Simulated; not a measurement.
All-electron atom: neutral roentgenium in [Rn] 5f14 6d10 7s1 (a chosen configuration; the ground configuration is not known).

Calculated with a radial shooting solver on a logarithmic mesh with Libxc functionals: Dirac Kohn-Sham, SOGGA, spin-unpolarised, spherical densities, finite nucleus; Fermi nuclear charge, rms radius 6.05 fm (estimated from 0.836 A^(1/3) + 0.57 fm).

Energy parts (hartree):
part                        energy
total                  -46186.0398
kinetic                 65229.4698
electron-nucleus      -127284.5357
Hartree                 16547.9447
exchange-correlation     -678.9187

Orbitals (lengths in bohr, moments of r in powers of bohr; r(max) is where P^2 peaks):
orbital  occ.  eigenvalue (hartree)      <r^2>    r(max)   <1/r>
1s1/2       2             -6859.434  0.0001457  0.005414   181.6
2s1/2       2             -1387.044   0.002071   0.03527   48.49
2p1/2       2             -1351.865   0.001336   0.02312   49.14
2p3/2       4             -973.5859   0.002484   0.03495   28.44
3s1/2       2             -370.2948    0.01367    0.1014   17.02
3p1/2       2             -352.8552    0.01193   0.09225   17.09
3p3/2       4             -261.6324    0.01790    0.1152   11.57
3d3/2       4             -233.9782    0.01311   0.08712   11.48
3d5/2       6             -218.1984    0.01463   0.09276   10.64
4s1/2       2             -104.8856    0.06157    0.2247   7.245
4p1/2       2             -96.33062    0.05970    0.2188   7.176
4p3/2       4             -70.45141    0.08388    0.2609   5.301
4d3/2       4             -57.05189    0.07974    0.2469   5.134
4d5/2       6             -52.82877    0.08664    0.2578   4.836
4f5/2       6             -35.22676    0.07448    0.2110   4.621
4f7/2       8             -33.98954    0.07752    0.2156   4.510
5s1/2       2             -26.70668     0.2392    0.4483   3.342
5p1/2       2             -22.89625     0.2483    0.4524   3.242
5p3/2       4             -15.54468     0.3462    0.5320   2.514
5d3/2       4              -9.97419     0.3930    0.5508   2.309
5d5/2       6              -8.92770     0.4282    0.5735   2.186
6s1/2       2              -4.58279      1.015    0.8943   1.470
6p1/2       2              -3.23657      1.171    0.9409   1.356
5f5/2       6              -2.40240     0.6104    0.6213   1.801
5f7/2       8              -2.18830     0.6415    0.6341   1.753
6p3/2       4              -1.76701      1.802     1.139   1.037
7s1/2       1              -0.30612      7.518     2.159  0.4993
6d3/2       4              -0.29803      3.641     1.397  0.7438
6d5/2       6              -0.19764      4.493     1.493  0.6749
7p1/2       0              -0.08276      14.85     2.684  0.3640

The highest occupied level is 6d5/2 at -5.378 eV. The electron density at the nucleus is 3.193e+07 e/bohr^3. The density falls to 0.001 e/bohr^3 at r = 4.36 bohr. Summed over all electrons, <r^2> = 78.68 bohr^2, which gives a Langevin (diamagnetic) susceptibility term of -62.3 x 10^-6 cm^3/mol.

The run behind this took 0.23 s of wall time on one thread (processor not recorded).
